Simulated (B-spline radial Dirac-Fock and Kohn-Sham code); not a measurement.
**Auger decay of the 2p3/2 hole in Ac⁴⁺**

System: actinium as Ac⁴⁺, [Xe] 4f14 5d10 6s2 6p5.

The run's input, task.json:

```json
{"items": [{
  "Z": 89,
  "q": 4,
  "cfg": [[1, 0, 2], [2, 0, 2], [2, 1, 6], [3, 0, 2], [3, 1, 6], [3, 2, 10], [4, 0, 2], [4, 1, 6], [4, 2, 10], [4, 3, 14], [5, 0, 2], [5, 1, 6], [5, 2, 10], [6, 0, 2], [6, 1, 5]],
  "A": 227,
  "rrms": 5.6697,
  "do": ["binding", "quiet", "decay"],
  "holes": ["K", "L1", "L2", "L3", "M1", "M2", "M3", "M4", "M5", "N1", "N2", "N3", "N4", "N5", "N6", "N7"]
}]}
```

Run with: `python xray_run.py task.json out`

These are calculated numbers from a radial finite-basis atomic code; the model is independent-particle rates on relativistic LDA orbitals of the hole state (multipoles up to L = 3, Coulomb Auger matrix elements, transition energies from Dirac-Fock). Kinetic energies are configuration averages from the vacuum level; the two-hole energies are estimated from single-hole states.

```
transition  kinetic energy (eV)  width (meV)  share (%)
   L3-M1M3               6819.1          133        3.0
   L3-M2M3               7153.4          230        5.2
   L3-M2M5               7845.8         94.0        2.1
   L3-M3M3               7896.7          263        6.0
   L3-M3M4               8441.4          298        6.7
   L3-M3M5               8598.3          387        8.8
   L3-M4M5               9132.4          819       18.5
   L3-M5M5               9286.5          515       11.7
   L3-M3N2              10731.1         54.3        1.2
   L3-M3N3              10927.6          108        2.4
   L3-M3N4              11174.8         65.8        1.5
   L3-M3N5              11211.6         83.7        1.9
   L3-M5N3              11627.5         68.0        1.5
   L3-M4N5              11761.1          128        2.9
   L3-M5N4              11875.3          156        3.5
   L3-M5N5              11913.0          185        4.2
```

The listed channels hold 81 % of the non-radiative rate. Summed by principal shells, of 4.42 eV in all: LMM 64.4 %, LMN 26.9 %, LMO 4.7 %, LNN 2.6 %, LNO 0.9 %, LMP 0.3 %.
